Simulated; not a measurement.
The gradient vanishes at this geometry of AlHCl (point group Cs).

```xyz
3

Al     0.1836     0.0000    -0.6584
H      1.4962     0.0000     0.2867
Cl    -1.6797     0.0000     0.3717
```
Charge 0, spin multiplicity 2.

Question: Minimum or saddle, according to PBE-D3(BJ)/def2-TZVP, unrestricted?

Answer: Minimum. Harmonic wavenumbers (cm⁻¹): 483, 538, 1746. The finite-difference Hessian keeps the D3 coordination weights fixed. At this point <S²> = 0.75.
